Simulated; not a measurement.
Relaxations of different proposals for one formula. W(O)2(OH)2. Multiplicity 3 throughout.

Start A:

```xyz
7

W      0.4353     0.0050     0.0572
O      1.5500     0.8015    -0.9410
O      1.2330    -0.7968     1.3199
O     -0.5184    -1.2384    -0.9539
H     -0.7679    -1.9789    -1.5238
O     -0.7614     1.2403     0.7750
H     -1.1707     1.9672     1.2667
```
Charge 0, spin multiplicity 3.

Method: PBE-D3(BJ)/def2-TZVP with def2 ECPs, unrestricted.

```json
[
 {"": "A", "start": "reference geometry (rough parent molecule geometry)", "first stationary point": "minimum", "final structure": "same bonds, four-coordinate with largest angles of 120° and 119°; against B: sorted bond angles differing by up to 17°; H–O–W–O torsions 63/180° against 18/82/137°", "point group": "C2v", "ΔE (kcal/mol)": "8.3"},
 {"": "B", "start": "square pyramidal with the centre at the apex", "first stationary point": "minimum", "final structure": "same bonds, four-coordinate with largest angles of 136° and 136°", "point group": "C2", "ΔE (kcal/mol)": "0.0"},
 {"": "C", "start": "ligands placed rigidly round W1: trigonal monopyramidal", "first stationary point": "minimum", "final structure": "same bonds, four-coordinate with largest angles of 120° and 116°; against B: O–W 1.72/1.90/1.96 against 1.80/1.91 Å; sorted bond angles differing by up to 20°; H–O–W–O torsions 2/32/73/133/140/145° against 18/82/137°, perhaps another electronic state", "point group": "C1", "ΔE (kcal/mol)": "0.8"},
 {"": "D", "start": "ligands placed rigidly round W1: seesaw", "first stationary point": "minimum", "final structure": "same bonds, four-coordinate with largest angles of 136° and 123°; against B: sorted bond angles differing by up to 13°; H–O–W–O torsions 16/100/133° against 18/82/137°", "point group": "C2", "ΔE (kcal/mol)": "8.0"},
 {"": "E", "start": "seesaw", "first stationary point": "minimum", "final structure": "same bonds, four-coordinate with largest angles of 136° and 123°; against B: sorted bond angles differing by up to 13°; H–O–W–O torsions 17/99/134° against 18/82/137°", "point group": "C2", "ΔE (kcal/mol)": "8.0"}
]
```

ΔE is the electronic energy of the final structure above the lowest one found. Bonds are judged by distance (1.2 times the sum of covalent radii, 1.32 for bridging hydrogen, 1.5 where pieces are held stiffly; atoms across a flat four-ring of two O, N, S or halogen bridges, and doubly bridged s-block atoms, are not joined). These are local relaxations, not a global search.
Spin–orbit coupling is left out, which matters for heavy atoms. The multiplicity was held at 3; other spin states were not computed. This d0 W(VI) molecule has a closed-shell singlet ground state, so these are shapes of the excited triplet.
